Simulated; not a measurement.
Exchange energies: the exact (Fock) value of the Kohn-Sham orbitals and density-functional approximations, as 100 (|E| - |E exact|)/|E exact|, negative where the magnitude is too small. Species: No98+ [He] 2s2; C5+ 1s1; Og [Rn] 5f14 6d10 7s2 7p6. Method: non-relativistic Kohn-Sham, exchange-only B88, spin-polarised, spherical densities, point nucleus; computed with a radial shooting solver on a logarithmic mesh with Libxc functionals. Every spin shell is full or empty, so the densities are truly spherical. Functionals are evaluated on that one density, not self-consistently.

exact (hartree): No98+ -82.9645; C5+ -1.87023; Og -645.709
LDA: No98+ -12.35; C5+ -14.20; Og -3.22
PBE: No98+ -0.88; C5+ -2.03; Og -0.36
PBEsol: No98+ -5.07; C5+ -6.29; Og -1.57
revPBE: No98+ +0.26; C5+ -0.57; Og -0.30
OPTX: No98+ 0.00; C5+ -0.56; Og +2.29
AM05: No98+ -9.78; C5+ -10.99; Og -3.09
SOGGA: No98+ -5.21; C5+ -6.51; Og -1.57
EV93: No98+ +4.31; C5+ +3.78; Og -0.64
APBE: No98+ +0.65; C5+ -0.49; Og +0.14
TPSS: No98+ +0.59; C5+ +0.03; Og -0.54
revTPSS: No98+ +0.35; C5+ +0.03; Og -0.90

Timing: 3 timed runs behind this took 0.06 to 0.39 s of wall time each, on one thread (processor not recorded).
